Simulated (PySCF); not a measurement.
**AcC: frontier orbitals**

PBE0 at R = 2.215 Å; Ac ANO-RCC-VDZP, C ANO-RCC-VDZP; spin-free X2C with a Gaussian nucleus (PySCF 2.14). State: quartet, about 0.1 electrons in the 5f shell (Mulliken). Only the outer orbitals are listed, counted within each symmetry.

```tsv
spin	orbital	occ.	ε (eV)	on Ac (%)	main shells (%)
α	16σ	1	-22.38	87	88 Ac p, 9 C s
α	9π	1	-21.77	100	100 Ac p
α	9π	1	-21.56	100	100 Ac p
α	17σ	1	-13.57	21	79 C s, 9 Ac p
α	10π	1	-5.96	32	68 C p, 27 Ac d
α	18σ	1	-5.74	28	69 C p, 17 Ac d
α	10π	1	-5.03	39	61 C p, 35 Ac d
α	19σ	1	-4.34	100	80 Ac s, 16 Ac d
α	5δ	0	-1.50	100	99 Ac d
α	5δ	0	-1.49	100	97 Ac d
α	11π	0	-1.28	97	71 Ac p, 25 Ac d
β	16σ	1	-21.59	92	92 Ac p
β	9π	1	-21.39	100	100 Ac p
β	9π	1	-21.33	100	100 Ac p
β	17σ	1	-11.02	24	76 C s, 10 Ac d
β	10π	1	-4.32	47	52 C p, 43 Ac d
β	18σ	0	-2.32	97	82 Ac s, 11 Ac p
β	10π	0	-1.90	62	61 Ac d, 37 C p
β	19σ	0	-1.47	67	40 Ac d, 31 C p, 23 Ac p
```

Q: Which are the highest filled and the lowest empty level, where do they sit, and how wide is the gap?

A: Highest filled β 10π at -4.32 eV (in %: 52 C p, 43 Ac d); lowest empty β 18σ at -2.32 eV (in %: 82 Ac s, 11 Ac p); the gap at PBE0 is 2.00 eV.

- bond order (Mayer): 2.25
- ⟨S²⟩: 3.761
- charge on Ac (Mulliken, basis-dependent): 0.33
- charge on Ac (Löwdin, basis-dependent): 0.13
- dipole moment (positive dipole means Ac(−)C(+)): -5.49 D
- polarisability along the bond: 135.9 bohr³
- polarisability across the bond: 171.9 bohr³

Spin–orbit coupling is left out, which matters for elements this heavy, above all for dissociation energies. With d or f electrons several states lie close, and the lowest PBE0 determinant need not be the measured ground state.
